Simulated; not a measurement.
An input meant for Au(NCMe)Br (C₂H₃AuBrN) (charge 0, singlet).

```yaml
crystal:
  periodic: [false, false, false]
  atoms:
    - {symbol: Au, position_ang: [-0.008995, 0.016451, -2.790214]}
    - {symbol: N, position_ang: [-0.004341, 0.010715, -0.806220]}
    - {symbol: C, position_ang: [0.000162, 0.000857, 0.362580]}
    - {symbol: C, position_ang: [0.005566, -0.009729, 1.812315]}
    - {symbol: H, position_ang: [0.270345, 0.993767, 2.202584]}
    - {symbol: H, position_ang: [0.746834, -0.743723, 2.188101]}
    - {symbol: H, position_ang: [-0.996128, -0.287754, 2.197980]}
    - {symbol: Br, position_ang: [-0.013442, 0.019416, -5.167136]}
basis:
  gaussian: {orbitals: def2-mTZVPP}
magnetization: {spin_polarized: true, initial_magnetization: 1}
hamiltonian: {xc: {name: B97}}
scf: {omitted_lower_state_checks: [starts]}
```

```sh
$ dft run in.yaml --threads 4 --pin off --events-out ev --progress --plain --max-ram 3916MiB
```

Shortened log:

```
Error: a molecule whose nuclei and cores have a total charge of 76 cannot have a net charge of 0 together with 1 unpaired electrons
```

In this input the number of unpaired electrons doesn't fit the electron count. The program refused the input.

The calculation behind this (8 atoms in its input) lasted 0.05 s of wall time on 4 threads of Arm Neoverse V2. The host was shared, and the program was a development build.
